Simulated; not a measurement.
Results of a calculation; reference values are marked as such.
Ra41+, configuration [Kr] 4d10 4f1. Level of theory: scalar-relativistic Kohn-Sham, LDA (Slater exchange, VWN5 correlation), spin-polarised, spherical densities, finite nucleus; open shells are filled with parallel spins first (spin-orbit coupling, left out, can overturn this in heavy ions); Fermi nuclear charge, rms radius 5.7211 fm (a radial shooting solver on a logarithmic mesh with Libxc functionals). Some entries of the table are withheld. Estimate them.

| orbital | occ. | eigenvalue (Ry) | <1/r> (bohr^-1) |
|---|---|---|---|
| 1s down | 1 | -7775.204 | 113.4 |
| 1s up | 1 | -7775.204 | 113.4 |
| 2s up | 1 | -1534.102 | 26.70 |
| 2s down | 1 | -1534.095 | 26.70 |
| 2p up | 3 | -1313.989 | 22.82 |
| 2p down | 3 | -1313.983 | 22.82 |
| 3s up | 1 | -476.0391 | 9.929 |
| 3s down | 1 | -475.9115 | 9.932 |
| 3p up | 3 | -413.9728 | 8.831 |
| 3p down | 3 | -413.8411 | 8.833 |
| 3d up | 5 | -356.7951 | 8.228 |
| 3d down | 5 | -356.6917 | 8.230 |
| 4s up | 1 | -200.7617 | 4.611 |
| 4s down | 1 | -200.5930 | 4.609 |
| 4p up | 3 | (1) | 4.174 |
| 4p down | 3 | (2) | 4.172 |
| 4d up | 5 | -156.4292 | 3.870 |
| 4d down | 5 | -156.2720 | 3.867 |
| 4f up | 1 | -134.7122 | 3.615 |
| 4f down | 0 | -134.5263 | 3.613 |

Answer. 
(1) 4p up eigenvalue (Ry): -178.7666
(2) 4p down eigenvalue (Ry): -178.6090

Run time: the run behind this needed 0.21 s of wall time on one thread (processor not recorded).
